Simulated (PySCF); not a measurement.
# Structure revision by computed shifts

A compound C7H9N3 gives the data below (simulated from a calculation) and was assigned the structure `C#CCn1nnc(C)c1C`.

13C{1H} NMR (computed): δ 155.2 (C), 133.9 (C), 92.8 (CH), 79.3 (C), 51.4 (CH2), 19.4 (CH3), 13.2 (CH3).

1H NMR (500 MHz, computed): δ 4.40 (q, 2H), 3.01 (s, 1H), 2.56 (s, 3H), 1.44 (t, 3H).

All values are calculated (PySCF): NMR shieldings at PBE0/pcSseg-1/GIAO, geometry from GFN2-xTB. Relativity neglected, no solvent model, single conformer, equivalent nuclei averaged.

δ = σ(ref) − σ, references computed at the same level: 1H (σref 31.72), 13C (σref 186.93) vs TMS.

Q: Compare with the shifts computed for the proposed structure, pairing carbons in order of shift.

A: Numbering as in the mapped SMILES `[CH:1]#[C:2][CH2:3][n:4]1[n:5][n:6][c:7]([CH3:8])[c:9]1[CH3:10]`. Hydrogens are named by the atom that carries them.

```tsv
atom	computed for proposal	given list	difference
C7	145.3	155.2	-9.9
C9	135.7	133.9	+1.8
C2	82.6	92.8	-10.2
C1	81.4	79.3	+2.1
C3	39.4	51.4	-12.0
C8	12.8	19.4	-6.6
C10	10.3	13.2	-2.9
```

The rms difference is 7.6 ppm and the largest -12.0 ppm at C3 (propargylic sp3 CH2 bonded to N). The carbon types in order of shift don't match either: C, C, C, CH, CH2, CH3, CH3 for the proposal against C, C, CH, C, CH2, CH3, CH3 in the data. The proposal doesn't fit.

Q: Which isomer fits?

A: `C(N1N=C(C#C)C(C)=N1)C`.

1. Carbon types of the structure: 3 × C, 1 × CH, 1 × CH2, 2 × CH3, which accounts for all hydrogens.
2. δC 155.2, 133.9: substituted aromatic carbon next to a ring nitrogen.
3. δC 92.8: terminal alkyne carbon; the triple bond shields along its axis, which puts it between sp3 and sp2 carbons.
4. δC 79.3: alkyne carbon; the triple bond shields along its axis, which puts it between sp3 and sp2 carbons.
5. δC 13.2: methyl carbon on an aromatic ring; a saturated carbon with 1 carbon neighbour and no heteroatom attached.

Other isomers checked: C#Cc1cnnn1C(C)C (rms 7.8 ppm); C=Cn1nncc1C1CC1 (rms 23.3 ppm).

The shifts were computed for this structure.

Shifts are as computed. Against solution values, carbons near 30 ppm lie about +3 ppm off and those near 130 ppm about +5 ppm. Of 1211 compounds with measured shifts, 218 miss one by over three times the rms of a fit or turn the order of signals round; such compounds aren't used in these exercises. Multiplicities follow the n + 1 count of equivalent neighbours, as no J values were calculated; m marks all less simple cases, F and P coupling included.

Timing: 4 timed runs behind this (PBE0/pcSseg-1 NMR shielding; inputs of 19 atoms) needed 39 s to 2 min of wall time each, on one thread of Arm Neoverse V1 (where recorded). Some hosts were shared with other jobs.
